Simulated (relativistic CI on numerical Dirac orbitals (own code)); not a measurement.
Method of calculation: Dirac-Coulomb-Breit CI, separate exchange-only KLI orbitals for each configuration, QED by a radiative potential, unscaled Slater integrals (own radial code, finite nucleus).

Configurations in the expansion (outside the closed core [Kr] 4d10): 4f¹⁴5s²5p⁵, 4f¹⁴5s5p⁶, 4f¹⁴5s²5p⁴5d, 4f¹⁴5s5p⁵5d, 4f¹³5s²5p⁶, 4f¹⁴5s²5p⁴5f, 4f¹⁴5s5p⁵5f, 4f¹⁴5s²5p⁴5g, 4f¹⁴5s²5p⁴6s, 4f¹⁴5p⁶5d, 4f¹⁴5s5p⁴5d², 4f¹³5s²5p⁵5d, 4f¹⁴5s5p⁵5g, 4f¹⁴5s²5p⁴6p, 4f¹⁴5s²5p³5d5f, 4f¹⁴5p⁶6s, 4f¹⁴5s²5p⁴6d, 4f¹⁴5s5p⁵6s, 4f¹⁴5p⁶5f, 4f¹⁴5s5p⁴5d6s, 4f¹⁴5s²5p³5f6s, 4f¹⁴5s5p⁵6p, 4f¹⁴5s²5p³5d², 4f¹⁴5s²5p²5d³, 4f¹⁴5s5p³5d³, 4f¹⁴5s²5p²5d²5f, 4f¹⁴5s5p³5d²5f, 4f¹⁴5p⁵5d², 4f¹⁴5p⁴5d³, 4f¹³5p⁶5d², 4f¹⁴5p⁴5d²5f, 4f¹⁴5s²5p³5d6s, 4f¹⁴5s²5p²5d²6s, 4f¹⁴5s5p³5d²6s, 4f¹⁴5s²5p²5d5f6s, 4f¹⁴5s5p³5d5f6s, 4f¹⁴5s²5p³6s², 4f¹⁴5s²5p²5d6s², 4f¹⁴5s5p³5d6s², 4f¹⁴5s²5p²5f6s², 4f¹⁴5s5p³5f6s². Double excitations out of closed p, d and f shells are left out; levels of such configurations are missing from the list, as are those of other unlisted configurations, and high levels can miss mixing partners. These lack a partner that the ground configuration has and come out too high: 4f¹⁴5s²5p⁴5g, 4f¹³5s²5p⁵5d, 4f¹⁴5s5p⁵5g, 4f¹⁴5s²5p⁴6p, 4f¹⁴5s²5p⁴6d.

At this charge energies of transitions that change n are usually good to better than 1 %, and those within a shell (Δn = 0) to a few per cent.

Outline of the computed level scheme of At XIX. Lowest level of each configuration: 4f¹⁴5s²5p⁵ ²P°3/2 at 0.000 eV; 4f¹⁴5s²5p⁴5d ⁴D3/2 at 75.798 eV; 4f¹⁴5s5p⁶ ²S1/2 at 94.499 eV; 4f¹³5s²5p⁶ ²F°7/2 at 126.289 eV; 4f¹⁴5s²5p³5d² ⁴F°3/2 at 154.993 eV; 4f¹⁴5s5p⁵5d ⁴P°1/2 at 158.660 eV.

Some strong electric-dipole decays among the lowest 45 levels: 4f¹⁴5s²5p⁴5d ²S1/2 → 4f¹⁴5s²5p⁵ ²P°3/2 (9.9e+11 s⁻¹); 4f¹⁴5s²5p⁴5d ²D5/2 → 4f¹⁴5s²5p⁵ ²P°3/2 (8.1e+11 s⁻¹); 4f¹⁴5s²5p⁴5d ²P3/2 → 4f¹⁴5s²5p⁵ ²P°3/2 (7.0e+11 s⁻¹); 4f¹⁴5s²5p⁴5d ²D3/2 → 4f¹⁴5s²5p⁵ ²P°1/2 (7.0e+11 s⁻¹); 4f¹⁴5s²5p⁴5d ²P1/2 → 4f¹⁴5s²5p⁵ ²P°1/2 (6.4e+11 s⁻¹); 4f¹⁴5s²5p⁴5d ²D3/2 → 4f¹⁴5s²5p⁵ ²P°1/2 (3.1e+11 s⁻¹); 4f¹⁴5s²5p⁴5d ²D5/2 → 4f¹⁴5s²5p⁵ ²P°3/2 (2.5e+11 s⁻¹); 4f¹⁴5s5p⁶ ²S1/2 → 4f¹⁴5s²5p⁵ ²P°3/2 (2.1e+11 s⁻¹).

LS names give the leading component of a level, which can be under half, so a name can repeat, a term be missing and a line seem to break the LS rules.

The calculation behind this took 13 s of wall time on one thread of AMD EPYC 9R45 (Zen 5). The host was shared with other jobs, which can slow a run.
